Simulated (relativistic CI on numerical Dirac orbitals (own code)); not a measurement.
# Radial parameters of Pu42+

Calculated at this level of theory: Dirac-Coulomb-Breit CI, KLI orbitals optimised for each configuration, a model potential for QED, unscaled Slater integrals (own radial code, finite nucleus).

Slater integrals F^k, G^k are unscaled and averaged over j, outside the closed core [Ar] 3d10 4p6 4d10; ζ comes from projecting the Hamiltonian with its Breit term on Σ l·s of the shell.

- 4s²4f⁶: F^2(4f,4f) = 352100, F^4(4f,4f) = 230410, F^6(4f,4f) = 168790, ζ(4f) = 35633 cm⁻¹; <r>(4f) = 0.3005, <r^2>(4f) = 0.1029 (bohr units).
- 4s²4f⁵5s: F^2(4f,4f) = 354580, F^4(4f,4f) = 232120, F^6(4f,4f) = 170080, ζ(4f) = 36208, G^3(4f,5s) = 46584 cm⁻¹; <r>(4f) = 0.2987, <r^2>(4f) = 0.1017, <r>(5s) = 0.5374, <r^2>(5s) = 0.3225 (bohr units).
- 4s²4f⁵5p: F^2(4f,4f) = 354760, F^4(4f,4f) = 232250, F^6(4f,4f) = 170180, ζ(4f) = 36268, F^2(4f,5p) = 143130, G^2(4f,5p) = 40764, G^4(4f,5p) = 39550, ζ(5p) = 583090 cm⁻¹; <r>(4f) = 0.2986, <r^2>(4f) = 0.1016, <r>(5p) = 0.5702, <r^2>(5p) = 0.3647 (bohr units).

Averages of the first 5 configurations, taken without configuration mixing, which lowers the lowest level and can move excited configurations by several eV; other configurations of the list can lie among them:

```
Configuration  Parity  States  Average energy above the lowest level (eV)
       4s²4f⁶    even    3003                                        67.3
     4s²4f⁵5s     odd    4004                                       421.1
     4s²4f⁵5p    even   12012                                       570.3
        4s4f⁷     odd    6864                                      1203.9
     4s²4f⁵6s     odd    4004                                      1032.5
```

The calculation behind this took 3 s of wall time on one thread (processor not recorded).
